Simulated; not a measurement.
Mt, 109 electrons, occupied as [Rn] 5f14 6d7 7s2 (a chosen configuration; the ground configuration is not known).

Method: scalar-relativistic Kohn-Sham, BLYP, spin-polarised, spherical densities, finite nucleus; open shells are filled with parallel spins first (spin-orbit coupling, left out, can overturn this in heavy ions); Fermi nuclear charge, rms radius 6.02 fm (estimated from 0.836 A^(1/3) + 0.57 fm); computed with a radial shooting solver on a logarithmic mesh with Libxc functionals.

Energy parts (eV):
| part | energy |
|---|---|
| total | -1186170.15 |
| kinetic | 1534221.80 |
| electron-nucleus | -3129237.47 |
| Hartree | 426511.71 |
| exchange-correlation | -17666.19 |

Orbitals (lengths in bohr, moments of r in powers of bohr; r(max) is where P^2 peaks):
| orbital | occ. | eigenvalue (eV) | r(max) |
|---|---|---|---|
| 1s down | 1 | -178482.7 | 0.005670 |
| 1s up | 1 | -178482.6 | 0.005670 |
| 2s up | 1 | -35845.84 | 0.03618 |
| 2s down | 1 | -35845.76 | 0.03618 |
| 2p up | 3 | -27457.04 | 0.03305 |
| 2p down | 3 | -27456.96 | 0.03305 |
| 3s up | 1 | -9527.653 | 0.1043 |
| 3s down | 1 | -9527.622 | 0.1043 |
| 3p up | 3 | -7279.841 | 0.1119 |
| 3p down | 3 | -7279.809 | 0.1119 |
| 3d up | 5 | -5832.472 | 0.09254 |
| 3d down | 5 | -5832.413 | 0.09254 |
| 4s up | 1 | -2672.720 | 0.2311 |
| 4s down | 1 | -2672.649 | 0.2311 |
| 4p up | 3 | -1944.463 | 0.2564 |
| 4p down | 3 | -1944.401 | 0.2564 |
| 4d up | 5 | -1393.331 | 0.2590 |
| 4d down | 5 | -1393.257 | 0.2590 |
| 4f up | 7 | -869.7707 | 0.2189 |
| 4f down | 7 | -869.6996 | 0.2189 |
| 5s up | 1 | -668.8713 | 0.4624 |
| 5s down | 1 | -668.7018 | 0.4624 |
| 5p up | 3 | -428.5960 | 0.5265 |
| 5p down | 3 | -428.4467 | 0.5265 |
| 5d up | 5 | -230.9069 | 0.5807 |
| 5d down | 5 | -230.7603 | 0.5807 |
| 6s up | 1 | -112.0820 | 0.9319 |
| 6s down | 1 | -111.4266 | 0.9305 |
| 6p up | 3 | -50.9509 | 1.135 |
| 5f up | 7 | -49.7910 | 0.6542 |
| 6p down | 3 | -49.7395 | 1.131 |
| 5f down | 7 | -49.4801 | 0.6540 |
| 7s up | 1 | -8.4087 | 2.259 |
| 7s down | 1 | -7.4006 | 2.295 |
| 6d up | 5 | -6.3546 | 1.537 |
| 6d down | 2 | -4.9408 | 1.536 |

The highest occupied level is 6d down at -4.941 eV. Spin moment in Bohr magnetons: 3.

The run behind this took 0.75 s (wall time) on one thread (processor not recorded).
